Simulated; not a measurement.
Two structures of CH8AsGaO, closed shell, reached by relaxing down either side of one saddle point (PBE0-D4/def2-TZVP). Energies are electronic, without zero-point energy. Program: an electronic-structure code. Basis: def2-TZVPP and def2-QZVPP. Cores are frozen in the correlated methods. Filled d shells of the heavier atoms are correlated. The def2 sets are not built for correlating such inner shells, so the correlated values are less sure here. Extrapolation: Hartree–Fock as exp(−7.88 √X), correlation as X^−2.97. First:

```
12
angstrom
Ga -1.1662 0.2843 0.9638
O 0.5269 0.9325 0.9811
C 1.0207 1.7230 -0.0587
H -1.5668 -0.4534 2.2811
H -2.1231 0.9310 -0.1013
H 0.5077 -1.5885 -1.6865
As -0.3259 -1.8981 -0.4667
H 0.2302 2.2131 -0.6464
H 1.6647 2.5112 0.3490
H 1.6316 1.1343 -0.7599
H 0.7058 -2.7515 0.2285
H -1.1055 -3.0379 -1.0841
```

Second:

Ga1  (-1.297, -0.309, 0.858)
O2  (0.692, 0.482, 0.616)
C3  (0.889, 1.413, -0.452)
H4  (-1.304, -0.506, 2.416)
H5  (-2.062, 0.877, 0.159)
H6  (1.226, -0.304, 0.451)
As7  (-0.982, -2.345, -0.480)
H8  (0.269, 2.278, -0.229)
H9  (1.937, 1.713, -0.492)
H10  (0.579, 0.984, -1.407)
H11  (0.351, -2.678, 0.187)
H12  (-0.298, -1.604, -1.626)
(Å)

Which bonds change from the first to the second?

CH₅GaO ([CH3][O][GaH2]) + AsH₃ → GaAsH₄ ([GaH2][AsH2]) + CH₄O ([CH3][OH]) (still joined by a long Ga–O bond); bonds formed: O2–H6; dative contacts that become bonds: Ga1–As7; bonds broken: H6–As7; bonds weakened to dative contacts: Ga1–O2.

Give the saddle point's structure and its height above each. (Judge from chemistry; the value comes from the calculation.)

By the calculation: 85.5 kJ/mol above the first and 121.5 kJ/mol above the second (CCSD(T) at an estimated basis limit (MP2 extrapolated from triple and quadruple zeta, plus CCSD(T) − MP2 in triple zeta)).
```xyz
12
angstrom
Ga -1.1978 0.0929 1.0243
O 0.6247 0.5442 0.6391
C 0.9001 1.4864 -0.3724
H -1.3495 -0.4560 2.4707
H -2.1859 0.8539 0.0875
H 0.3928 -0.7190 0.0862
As -0.5871 -2.1154 -0.3605
H 0.4785 2.4656 -0.1231
H 1.9823 1.5930 -0.4798
H 0.4851 1.1776 -1.3422
H 0.5422 -2.9799 0.1459
H -0.0853 -1.9432 -1.7757
```

T1 diagnostic: at most 0.013.

Labels in which every atom is bracketed show which atoms are joined, not bond orders.

For scale, one of the runs: CCSD(T)/def2-TZVPP, 270 basis functions, launched by `dft run in.yaml --threads 8 --pin off --events-out ev --progress --plain --max-ram 19148MiB`. Hardware: 8 CPU threads of an Arm Neoverse V2, shared host. Wall time 4.4 min; peak host memory 7.3 GiB.
